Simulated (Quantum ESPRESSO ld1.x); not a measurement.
U, configuration [Rn] 5f3 6d1 7s2. Method: Dirac Kohn-Sham, PW91, spin-unpolarised, spherical densities, point nucleus; open shells are shared between the two j in proportion to 2j + 1; computed with ld1.x of Quantum ESPRESSO 7.5.

Unscreened Slater integrals over Kohn-Sham orbitals (eV). Large and small components are both included.

\begin{tabular}{lr}
integral & value \\ \hline
F0(6d5/2,6d5/2) & 7.3390 \\
F2(6d5/2,6d5/2) & 3.6949 \\
F4(6d5/2,6d5/2) & 2.3946 \\
F0(6d5/2,6d3/2) & 7.5866 \\
F2(6d5/2,6d3/2) & 3.8232 \\
G2(6d5/2,6d3/2) & 3.8137 \\
G4(6d5/2,6d3/2) & 2.4769 \\
F0(6d5/2,5f7/2) & 9.2788 \\
F2(6d5/2,5f7/2) & 3.0008 \\
F4(6d5/2,5f7/2) & 1.6146 \\
G1(6d5/2,5f7/2) & 2.1038 \\
G3(6d5/2,5f7/2) & 1.4504 \\
G5(6d5/2,5f7/2) & 1.0588 \\
F0(6d5/2,5f5/2) & 9.3324 \\
F2(6d5/2,5f5/2) & 2.9349 \\
F4(6d5/2,5f5/2) & 1.5585 \\
G1(6d5/2,5f5/2) & 1.9438 \\
G3(6d5/2,5f5/2) & 1.3625 \\
G5(6d5/2,5f5/2) & 1.0004 \\
F0(6d5/2,7s1/2) & 6.5226 \\
G2(6d5/2,7s1/2) & 2.7126 \\
F0(6d3/2,6d3/2) & 7.8604 \\
F2(6d3/2,6d3/2) & 3.9852 \\
F0(6d3/2,5f7/2) & 9.8075 \\
F2(6d3/2,5f7/2) & 3.3463 \\
G3(6d3/2,5f7/2) & 1.6884 \\
G5(6d3/2,5f7/2) & 1.2301 \\
F0(6d3/2,5f5/2) & 9.8699 \\
F2(6d3/2,5f5/2) & 3.2814 \\
G1(6d3/2,5f5/2) & 2.2963 \\
G3(6d3/2,5f5/2) & 1.5954 \\
F0(6d3/2,7s1/2) & 6.6774 \\
G2(6d3/2,7s1/2) & 2.5809 \\
F0(5f7/2,5f7/2) & 16.434 \\
F2(5f7/2,5f7/2) & 7.9118 \\
F4(5f7/2,5f7/2) & 5.0777 \\
F6(5f7/2,5f7/2) & 3.6961 \\
F0(5f7/2,5f5/2) & 16.713 \\
F2(5f7/2,5f5/2) & 8.0645 \\
F4(5f7/2,5f5/2) & 5.1812 \\
G2(5f7/2,5f5/2) & 8.0561 \\
G4(5f7/2,5f5/2) & 5.1770 \\
G6(5f7/2,5f5/2) & 3.7704 \\
F0(5f7/2,7s1/2) & 7.5942 \\
G3(5f7/2,7s1/2) & 0.59573 \\
F0(5f5/2,5f5/2) & 17.003 \\
F2(5f5/2,5f5/2) & 8.2301 \\
F4(5f5/2,5f5/2) & 5.2946 \\
F0(5f5/2,7s1/2) & 7.6234 \\
G3(5f5/2,7s1/2) & 0.54797 \\
F0(7s1/2,7s1/2) & 6.0524 \\
\end{tabular}

Time and hardware: the calculation behind this took 2 s (wall time) on one thread (processor not recorded).
